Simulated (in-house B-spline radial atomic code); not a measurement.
RPA and G0W0 on BHandHLYP: Ac II (Ac+)

Configuration [Rn] 7s2, mean-field start BHandHLYP. Computed with an all-electron radial atomic-structure program (B-spline basis): all electrons, scalar-relativistic (spin-free one-electron X2C), finite nucleus, each spin shell either full or empty, empty states to l = 9 with an (l + 1/2)⁻⁴ tail; G0W0 by contour deformation at full frequency.

Without the two-electron picture change, the correlation of inner shells comes somewhat too large for so heavy an element.

Command:
```bash
python run_gw.py task.json out
```
Settings (radii: box in bohr, nucleus in fm):
```
Z                        89
electrons                88
configuration            [Rn] 7s2
hamiltonian              x2c
method                   bhandhlyp
lmax                     9
rms_radius               5.66974
spin_polarised           False
box_radius               23.78
intervals                69
ion_configuration        [Rn] 7s1
```

Time taken, with all properties: 33 s on 1 thread of Arm Neoverse N1, with other jobs on the host.

Energies (hartree):

```
                                     term         value
                         mean-field total  -25711.27841
Hartree-Fock functional on these orbitals  -25704.61367
                      direct second order       -8.6305
                    second-order exchange        2.1324
                         SOSEX correction        2.0202
```

Q: What is the RPA correlation energy, and what remains with SOSEX?

A: RPA gives -7.6745 hartree (-2.37 eV per electron); RPA + SOSEX gives -5.6543, and the second-order doubles -6.4981 hartree (no singles). SOSEX takes back 26 % of the RPA value.

Quasi-particle levels (eV):

```
level  occupied  mean field  Σx - vxc     Σc  QP weight    G0W0
   7s       yes     -10.211     -0.35      ?          ?       ?
   6d        no      -6.191      2.69  -2.07      0.883  -5.577
```

G0W0 = mean field + (Σx - vxc) + Σc, with Σc (partial-wave tail included) taken at the quasi-particle energy. Only the outer levels were computed. Levels of low weight are left out.

Q: Where does G0W0 put 7s?

A: At -11.927 eV, with Σc = -1.36 eV and a quasi-particle weight of 0.926. The tabulated removal energy is 11.75 ± 0.03 eV (NIST, semi-empirical); the calculation leaves out spin-orbit coupling, Breit and QED terms, and what these don't explain is the method's own error.

Q: What does it cost to remove one electron (to [Rn] 7s1) by differences of total energies, each species on its own start (correlation terms add to the Hartree-Fock functional)?

A: BHandHLYP 11.518 eV, Hartree-Fock functional 10.514 eV, + RPA 11.838 eV, + RPA + SOSEX 11.541 eV, + second order 12.195 eV. Tabulated: 11.75 ± 0.03 eV (NIST, semi-empirical); the calculation leaves out spin-orbit coupling, Breit and QED terms, and what these don't explain is the method's own error.
